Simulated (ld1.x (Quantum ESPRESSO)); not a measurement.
## PBE ultrasoft dataset for oxygen (O), scalar-relativistic all-electron reference.

ld1.x (Quantum ESPRESSO) 7.5 was run on this input:

```
&input
   title='O', zed=8., rel=1, dft='PBE', iswitch=3,
   config='[He] 2s2 2p3.5',
   nld=2, rlderiv=2.30, eminld=-4.0, emaxld=5.0, deld=0.02
 /
 &inputp
   pseudotype=3, tm=.true., lloc=-1, rcloc=0.70,
   nlcc=.false.,
   file_pseudopw='O.UPF', file_wfcaegen='ae.wfc', file_wfcncgen='nc.wfc', file_beta='beta', file_chi='chi', file_wfcusgen='us.wfc'
 /
4
2S  1  0   2.00   0.00  0.55  0.75  0.0
2S  1  0   0.00  -1.75  0.55  0.75  0.0
2P  2  1   3.50   0.00  1.50  2.10  0.0
2P  2  1   0.00  -0.35  1.50  2.10  0.0
 &test
   configts(1)='2s2 2p3.5'
 /
```

Command:

```bash
ld1.x < O.in > O.out
```

Resulting log (shortened: banner, matrices, multipoles, cross overlaps and the repeated all-electron block are left out):

```
Program LD1 v.7.5
     --------------------------- All-electron run ----------------------------

     O
     scalar relativistic calculation

     atomic number is  8.00
     dft =PBE   lsd =0 sic =0 latt =0  beta=0.20 tr2=1.0E-14
     Exchange-correlation= PBE
                           (   1   4   3   4   0   0   0)
     mesh =1095 r(mesh) =  99.04343 a.u. xmin = -7.00 dx = 0.01250
     1 Ry =  13.60569312 eV, c = 137.03599908

     n l     nl                  e(Ry)          e(Ha)          e(eV)
     1 0     1S 1( 2.00)       -38.4711       -19.2356      -523.4265
     2 0     2S 1( 2.00)        -2.3073        -1.1536       -31.3920
     2 1     2P 1( 3.50)        -1.1964        -0.5982       -16.2777

     final scf error:  8.6E-15 reached in  20 iterations

     Etot =    -149.542165 Ry,     -74.771082 Ha,   -2034.624802 eV

     Ekin =     149.356314 Ry,      74.678157 Ha,    2032.096177 eV
     Encl =    -351.132395 Ry,    -175.566197 Ha,   -4777.399605 eV
     Eh   =      68.372564 Ry,      34.186282 Ha,     930.256129 eV
     Exc  =     -16.138649 Ry,      -8.069324 Ha,    -219.577503 eV

     normalization and overlap integrals

     s(1S/1S) =  1.000000  <r> =   0.1995  <r2> =    0.0538  r(max) =   0.1298
     s(2S/2S) =  1.000000  <r> =   1.1126  <r2> =    1.4965  r(max) =   0.8677
     s(2P/2P) =  1.000000  <r> =   1.1791  <r2> =    1.8077  r(max) =   0.8050

     ------------------------ End of All-electron run ------------------------

     --------------------- Generating US pseudopotential ---------------------

      Generating local potential from pseudized AE potential:
      Matching radius rcloc =   0.7000

      Local pseudo, rcloc= 0.702 Estimated cut-off energy=    48.02 Ry

      Wfc   2S  rcut= 0.546  Using Troullier-Martins method
      Wfc-us  2S rcutus= 0.756  Estimated cut-off energy=    75.26 Ry

      Wfc   2S  rcut= 0.546  Using Troullier-Martins method
      Wfc-us  2S rcutus= 0.756  Estimated cut-off energy=    76.07 Ry

      Wfc   2P  rcut= 1.485  Using Troullier-Martins method
      Wfc-us  2P rcutus= 2.108  Estimated cut-off energy=    18.46 Ry

      Wfc   2P  rcut= 1.485  Using Troullier-Martins method
      Wfc-us  2P rcutus= 2.108  Estimated cut-off energy=    34.18 Ry

     ------------------- End of pseudopotential generation -------------------

     Computing logarithmic derivative in   2.28606
     Computing logarithmic derivative in   2.28606
     Computing the partial wave expansion
     R is outside the sphere for l=    0 j= 0.00
     R is outside the sphere for l=    0 j= 0.00
     R is outside the sphere for l=    1 j= 0.00
     R is outside the sphere for l=    1 j= 0.00

     ---------------------- Testing the pseudopotential ----------------------

     O
     scalar relativistic calculation

     atomic number is  8.00   valence charge is  6.00
     dft =PBE   lsd =0 sic =0 latt =0  beta=0.20 tr2=1.0E-14
     mesh =1095 r(mesh) =  99.04343 xmin = -7.00 dx = 0.01250

     n l     nl             e AE (Ry)        e PS (Ry)    De AE-PS (Ry)
     1 0     2S   1( 2.00)       -2.30727       -2.30731        0.00004
     2 1     2P   1( 3.50)       -1.19639       -1.19639        0.00000

     eps = 3.8E-17  iter =  4

     Etot =    -149.542165 Ry,     -74.771082 Ha,   -2034.624802 eV
     Etotps =   -30.902119 Ry,     -15.451059 Ha,    -420.444748 eV

     Ekin =       7.844593 Ry,       3.922297 Ha,     106.731127 eV
     Encl =     -70.261848 Ry,     -35.130924 Ha,    -955.961142 eV
     Ehrt =      23.876443 Ry,      11.938221 Ha,     324.855554 eV
     Ecxc =      -6.049706 Ry,      -3.024853 Ha,     -82.310441 eV
     Epseu=      13.688399 Ry,       6.844199 Ha,     186.240155 eV

     ---------------------- End of pseudopotential test ----------------------
```

The ghost test of this file was not conclusive. Its overlap operator is not positive definite in a basis up to 400 Ry (lowest eigenvalue p -0.81), so the file is unfit for use: the generalised eigenproblem breaks down once the basis is large enough, and its test numbers describe a broken file.

Generation and configuration tests took about 0.95 s on one core of a shared server CPU.

Transferability test of the new file with ld1.x, input:

```
&input
   title='O', zed=8., rel=1, dft='PBE', iswitch=2,
   config='[He] 2s2 2p3.5'
 /
 &test
   file_pseudo='O.UPF', nconf=8,
   configts(1)='2s2 2p3.5',
   configts(2)='2s2 2p4',
   configts(3)='2s2 2p3',
   configts(4)='2s2 2p2',
   configts(5)='2s2 2p4.3',
   configts(6)='2s2 2p0',
   configts(7)='2s1 2p5',
   configts(8)='2s0 2p6'
 /
```

```bash
ld1.x < O.test.in > O.test.out
```

Pseudopotential blocks of its output, shortened (energy terms left out; the distinct warnings before each block abridged to one line each):

```
     ---------------------- Testing the pseudopotential ----------------------

     n l     nl             e AE (Ry)        e PS (Ry)    De AE-PS (Ry)
     1 0     2S   1( 2.00)       -2.30727       -2.30731        0.00004
     2 1     2P   1( 3.50)       -1.19639       -1.19639        0.00000

     eps = 3.8E-17  iter =  4

     Etot =    -149.542165 Ry,     -74.771082 Ha,   -2034.624804 eV
     Etotps =   -30.902119 Ry,     -15.451059 Ha,    -420.444748 eV

     ---------------------- End of pseudopotential test ----------------------

          ---------------------- Testing the pseudopotential ----------------------

     n l     nl             e AE (Ry)        e PS (Ry)    De AE-PS (Ry)
     1 0     2S   1( 2.00)       -1.76114       -1.76720        0.00606  !
     2 1     2P   1( 4.00)       -0.66375       -0.67157        0.00782  !

     eps = 7.3E-16  iter = 11

     Etot =    -150.004152 Ry,     -75.002076 Ha,   -2040.910457 eV
     Etotps =   -31.366135 Ry,     -15.683068 Ha,    -426.758009 eV
     dEtot_ae =      -0.461987 Ry
     dEtot_ps =      -0.464016 Ry,   Delta E=       0.002029 Ry

     ---------------------- End of pseudopotential test ----------------------

          ---------------------- Testing the pseudopotential ----------------------

     n l     nl             e AE (Ry)        e PS (Ry)    De AE-PS (Ry)
     1 0     2S   1( 2.00)       -2.91523       -2.91036       -0.00487
     2 1     2P   1( 3.00)       -1.79705       -1.78927       -0.00778  !

     eps = 6.8E-15  iter = 18

     Etot =    -148.796508 Ry,     -74.398254 Ha,   -2024.479622 eV
     Etotps =   -30.158407 Ry,     -15.079204 Ha,    -410.326036 eV
     dEtot_ae =       0.745657 Ry
     dEtot_ps =       0.743712 Ry,   Delta E=       0.001946 Ry

     ---------------------- End of pseudopotential test ----------------------

          ---------------------- Testing the pseudopotential ----------------------

     n l     nl             e AE (Ry)        e PS (Ry)    De AE-PS (Ry)
     1 0     2S   1( 2.00)       -4.28836       -4.27863       -0.00974  !
     2 1     2P   1( 2.00)       -3.17823       -3.15489       -0.02335  !

     eps = 5.5E-18  iter =  9

     Etot =    -146.327963 Ry,     -73.163981 Ha,   -1990.893355 eV
     Etotps =   -27.704886 Ry,     -13.852443 Ha,    -376.944173 eV
     dEtot_ae =       3.214202 Ry
     dEtot_ps =       3.197233 Ry,   Delta E=       0.016969 Ry

     ---------------------- End of pseudopotential test ----------------------

          ---------------------- Testing the pseudopotential ----------------------

     n l     nl             e AE (Ry)        e PS (Ry)    De AE-PS (Ry)
     1 0     2S   1( 2.00)       -1.46858       -1.47747        0.00889  !
     2 1     2P   1( 4.30)       -0.38148       -0.39273        0.01124  !

     eps = 1.9E-15  iter = 15

     Etot =    -150.160161 Ry,     -75.080080 Ha,   -2043.033064 eV
     Etotps =   -31.525057 Ry,     -15.762528 Ha,    -428.920251 eV
     dEtot_ae =      -0.617996 Ry
     dEtot_ps =      -0.622938 Ry,   Delta E=       0.004942 Ry

     ---------------------- End of pseudopotential test ----------------------

          Warning: n=2, l=1 expected 0 nodes, found 2
     ---------------------- Testing the pseudopotential ----------------------

     n l     nl             e AE (Ry)        e PS (Ry)    De AE-PS (Ry)
     1 0     2S   1( 2.00)       -7.55005       -7.48484       -0.06522  !
     2 1     2P   1( 0.00)       -6.56027       -6.40051       -0.15975  !

     eps = 3.6E-16  iter =  8

     Etot =    -136.716273 Ry,     -68.358137 Ha,   -1860.119656 eV
     Etotps =   -18.233415 Ry,      -9.116708 Ha,    -248.078252 eV
     dEtot_ae =      12.825892 Ry
     dEtot_ps =      12.668704 Ry,   Delta E=       0.157188 Ry

     ---------------------- End of pseudopotential test ----------------------

          ---------------------- Testing the pseudopotential ----------------------

     n l     nl             e AE (Ry)        e PS (Ry)    De AE-PS (Ry)
     1 0     2S   1( 1.00)       -1.79485       -1.79549        0.00064
     2 1     2P   1( 5.00)       -0.69467       -0.70449        0.00982  !

     eps = 6.9E-16  iter = 11

     Etot =    -148.905333 Ry,     -74.452667 Ha,   -2025.960272 eV
     Etotps =   -30.272324 Ry,     -15.136162 Ha,    -411.875948 eV
     dEtot_ae =       0.636831 Ry
     dEtot_ps =       0.629795 Ry,   Delta E=       0.007036 Ry

     ---------------------- End of pseudopotential test ----------------------

          ---------------------- Testing the pseudopotential ----------------------

     n l     nl             e AE (Ry)        e PS (Ry)    De AE-PS (Ry)
     1 0     2S   1( 0.00)       -1.82640       -1.82495       -0.00145
     2 1     2P   1( 6.00)       -0.72363       -0.73401        0.01038  !

     eps = 6.1E-15  iter = 10

     Etot =    -147.803835 Ry,     -73.901918 Ha,   -2010.973626 eV
     Etotps =   -29.182608 Ry,     -14.591304 Ha,    -397.049604 eV
     dEtot_ae =       1.738329 Ry
     dEtot_ps =       1.719511 Ry,   Delta E=       0.018818 Ry

     ---------------------- End of pseudopotential test ----------------------
```
